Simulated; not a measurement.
Task: The mean radii <r> (bohr) of the occupied orbitals of an atom or ion are listed with their occupations. All-electron calculation, scalar-relativistic Kohn-Sham, r2SCAN, spin-polarised, spherical densities, finite nucleus; meta-GGA in the generalised Kohn-Sham scheme; Fermi nuclear charge, rms radius of each element as measured or else 0.836 A^(1/3) + 0.57 fm. Program: a radial shooting solver on a logarithmic mesh with Libxc functionals.

orbital  occ.      <r>
1s down     1  0.01220
1s up       1  0.01220
2s down     1  0.05114
2s up       1  0.05114
2p up       3  0.04873
2p down     3  0.04873
3s up       1   0.1321
3s down     1   0.1321
3p up       3   0.1381
3p down     3   0.1381
3d up       5   0.1263
3d down     5   0.1263
4s up       1   0.2839
4s down     1   0.2840
4p up       3   0.3089
4p down     3   0.3089
4d up       5   0.3195
4d down     5   0.3195
4f up       7   0.3101
4f down     7   0.3101
5s up       1   0.5803
5s down     1   0.5785
5p up       3   0.6559
5p down     3   0.6538
5d up       5   0.7554
5d down     5   0.7540
6s up       1    1.245
6s down     1    1.261
6p up       3    1.514
6p down     3    1.538
5f up       7    1.040
5f down     2    1.061

Name the element and its charge. Open shells, if any, are filled with parallel spins first.

Result: Z = 99, einsteinium, charge +4: Es4+ in [Rn] 5f9. The 1s radius gives Z: for a bare nucleus <r> = (2 gamma + 1)/(2Z) with gamma = sqrt(1 - (Z/c)^2), 0.01203 bohr for Z = 99, and screening makes it slightly larger (0.01220 here). The occupations add up to 95, and the charge is Z minus that.

Time and hardware: the calculation behind this took 0.28 s on one thread (processor not recorded).
